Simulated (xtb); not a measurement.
xtb input (GFN2-xTB):

```bash
xtb mol.xyz --gfn 2 --ohess tight --chrg -1 --uhf 0
```
mol.xyz:
```
12

C     -1.77163407    -0.10500057    -0.00723414
C     -0.31684524     0.41533566    -0.11689686
C      0.72142832    -0.58043356     0.31683125
C      2.13913387    -0.05814210     0.25243210
O      2.37768686     1.13484845    -0.16316591
H     -1.88428047    -1.01951370    -0.61634661
H     -2.48738408     0.63418204    -0.32498165
H     -2.00504519    -0.38298538     1.02548063
H     -0.23227613     1.37273802     0.52112326
H     -0.13595973     0.72155930    -1.11175792
H      0.69484060    -1.47434824    -0.30712029
H      2.92305980    -0.77342610     0.57567756
```

Output:

```
           -------------------------------------------------
          |                Calculation Setup                |
           -------------------------------------------------

           -------------------------------------------------
          |                 G F N 2 - x T B                 |
           -------------------------------------------------

        Reference                      10.1021/acs.jctc.8b01176
      * Hamiltonian:
        H0-scaling (s, p, d)           1.850000    2.230000    2.230000
        zeta-weighting                 0.500000
      * Dispersion:
        s8                             2.700000
        a1                             0.520000
        a2                             5.000000
        s9                             5.000000
      * Repulsion:
        kExp                           1.500000    1.000000
        rExp                           1.000000
      * Coulomb:
        alpha                          2.000000
        third order                    shell-resolved
        anisotropic                    true
        a3                             3.000000
        a5                             4.000000
        cn-shift                       1.200000
        cn-exp                         4.000000
        max-rad                        5.000000

          ...................................................
          :                      SETUP                      :
          :.................................................:
          :  # basis functions                  27          :
          :  # atomic orbitals                  27          :
          :  # shells                           17          :
          :  # electrons                        30          :
          :  max. iterations                   250          :
          :  Hamiltonian                  GFN2-xTB          :
          :  restarted?                      false          :
          :  GBSA solvation                  false          :
          :  PC potential                    false          :
          :  electronic temp.          300.0000000     K    :
          :  accuracy                    1.0000000          :
          :  -> integral cutoff          0.2500000E+02      :
          :  -> integral neglect         0.1000000E-07      :
          :  -> SCF convergence          0.1000000E-05 Eh   :
          :  -> wf. convergence          0.1000000E-03 e    :
          :  Broyden damping             0.4000000          :
          :  net charge                         -1          :
          :  unpaired electrons                  0          :
          ...................................................

 iter      E             dE          RMSdq      gap      omega  full diag
   1    -16.3888137 -0.163888E+02  0.474E+00    3.31       0.0  T
   2    -16.4489161 -0.601024E-01  0.251E+00    2.42       1.0  T
   3    -16.4625220 -0.136059E-01  0.211E+00    3.37       1.0  T
   4    -16.4904414 -0.279194E-01  0.805E-01    2.81       1.0  T
   5    -16.4904819 -0.404346E-04  0.161E-01    2.75       1.0  T
   6    -16.4906329 -0.151091E-03  0.654E-02    2.78       1.0  T
[...]
     2   6 C        9   1 H                                       1.0924568
     2   6 C       10   1 H                                       1.1052223
     3   6 C       11   1 H                                       1.0868678 (min)

 * 2 distinct bonds (by element types)

   Z      Z             #   av. dist./Å        max./Å        min./Å
   1 H    6 C           6     1.0929563     1.1052223     1.0868678
   6 C    6 C           2     1.4472274     1.5358419     1.3586128

           -------------------------------------------------
          |               Frequency Printout                |
           -------------------------------------------------
 projected vibrational frequencies (cm⁻¹)
eigval :       -0.00    -0.00     0.00     0.00     0.00     0.00
eigval :       67.99   185.81   239.94   269.59   445.67   653.80
eigval :      677.71   817.94   891.57   910.04  1039.91  1069.28
eigval :     1088.55  1189.83  1251.84  1314.49  1387.75  1388.84
eigval :     1419.74  1484.31  1512.80  1519.62  1712.56  2387.51
eigval :     2778.25  2937.74  2960.16  2969.15  2985.66  3019.08
 reduced masses (amu)
   1: 10.82   2: 10.98   3: 13.11   4: 10.05   5: 12.73   6:  9.55   7:  9.55   8:  6.03
   9:  6.91  10:  8.07  11:  9.75  12:  2.70  13:  9.75  14:  4.09  15:  4.57  16:  6.26
  17:  9.69  18:  5.11  19:  6.48  20:  6.11  21:  3.30  22:  4.01  23:  3.44  24:  4.80
  25:  6.48  26:  2.00  27:  1.58  28:  1.63  29: 11.81  30:  1.63  31:  1.70  32:  1.77
  33:  1.77  34:  1.67  35:  1.76  36:  1.63
 IR intensities (km·mol⁻¹)
   1:  6.80   2:  7.72   3: 17.53   4:  0.20   5: 16.17   6:  5.87   7:  3.06   8:  5.10
   9:  5.30  10:  7.54  11: 14.51  12:  1.39  13:  9.70  14:  9.43  15: 29.55  16:  5.85
  17:  7.43  18:  3.23  19: 13.67  20: 39.05  21:  3.53  22: 55.22  23:  9.30  24: 31.66
  25: 58.74  26:  3.40  27:  1.22  28:  0.70  29:565.99  30:697.64  31:216.05  32:145.48
  33:146.97  34: 25.93  35:179.07  36: 54.77
 Raman intensities (Ä⁴*amu⁻¹)
   1:  0.00   2:  0.00   3:  0.00   4:  0.00   5:  0.00   6:  0.00   7:  0.00   8:  0.00
   9:  0.00  10:  0.00  11:  0.00  12:  0.00  13:  0.00  14:  0.00  15:  0.00  16:  0.00
  17:  0.00  18:  0.00  19:  0.00  20:  0.00  21:  0.00  22:  0.00  23:  0.00  24:  0.00
  25:  0.00  26:  0.00  27:  0.00  28:  0.00  29:  0.00  30:  0.00  31:  0.00  32:  0.00
  33:  0.00  34:  0.00  35:  0.00  36:  0.00
 output can be read by thermo (or use thermo option).
 writing <g98.out> molden fake output.
 recommended (thermochemical) frequency scaling factor: 1.0
           -------------------------------------------------
          |             Thermodynamic Functions             |
Molecule has no symmetry elements
It seems to be the C1 point group
           -------------------------------------------------

c1  symmetry found (for desy threshold:  0.10E+00) used in thermo

          ...................................................
          :                      SETUP                      :
          :.................................................:
          :  # frequencies                          30      :
          :  # imaginary freq.                       0      :
          :  linear?                             false      :
          :  only rotor calc.                    false      :
          :  symmetry                               c1      :
          :  rotational number                       1      :
          :  scaling factor                  1.0000000      :
          :  rotor cutoff                   50.0000000 cm⁻¹ :
          :  imag. cutoff                  -20.0000000 cm⁻¹ :
          :.................................................:

    mode    ω/cm⁻¹     T·S(HO)/kcal·mol⁻¹    T·S(FR)/kcal·mol⁻¹   T·S(vib)
   ------------------------------------------------------------------------
       1     67.99    -1.25542 ( 77.37%)    -0.96498 ( 22.63%)    -1.18969
       2    185.81    -0.67657 ( 99.48%)    -0.66748 (  0.52%)    -0.67652
       3    239.94    -0.53766 ( 99.81%)    -0.59179 (  0.19%)    -0.53776
       4    269.59    -0.47670 ( 99.88%)    -0.55729 (  0.12%)    -0.47679
   ------------------------------------------------------------------------

   temp. (K)  partition function   enthalpy   heat capacity  entropy
                                   cal/mol     cal/K/mol   cal/K/mol   J/K/mol
 298.15  VIB   16.0                 2015.027     13.931     12.054
         ROT  0.916E+05              888.752      2.981     25.686
         INT  0.147E+07             2903.780     16.912     37.741
         TR   0.580E+27             1481.254      4.968     38.684
         TOT                        4385.0335    21.8797    76.4246   319.7607

       T/K    H(0)-H(T)+PV         H(T)/Eh          T*S/Eh         G(T)/Eh
   ------------------------------------------------------------------------
    298.15    0.698800E-02    0.103986E+00    0.363118E-01    0.676741E-01
   ------------------------------------------------------------------------

         :::::::::::::::::::::::::::::::::::::::::::::::::::::
         ::                  THERMODYNAMIC                  ::
         :::::::::::::::::::::::::::::::::::::::::::::::::::::
         :: total free energy         -16.287435149768 Eh   ::
         ::.................................................::
         :: total energy              -16.355109235329 Eh   ::
         :: zero point energy           0.096997905860 Eh   ::
         :: G(RRHO) w/o ZPVE           -0.029323820299 Eh   ::
         :: G(RRHO) contrib.            0.067674085561 Eh   ::
         :::::::::::::::::::::::::::::::::::::::::::::::::::::

optimized geometry written to: xtbopt.xyz

           -------------------------------------------------
          | TOTAL ENERGY              -16.355109235329 Eh   |
          | TOTAL ENTHALPY            -16.251123333748 Eh   |
          | TOTAL FREE ENERGY         -16.287435149768 Eh   |
          | GRADIENT NORM               0.000216950550 Eh/α |
          | HOMO-LUMO GAP               4.681042688513 eV   |
           -------------------------------------------------

------------------------------------------------------------------------
------------------------------------------------------------------------
 total:
 SCF:
 ANC optimizer:
 analytical hessian:
Note: The following floating-point exceptions are signalling: IEEE_UNDERFLOW_FLAG IEEE_DENORMAL
normal termination of xtb
```
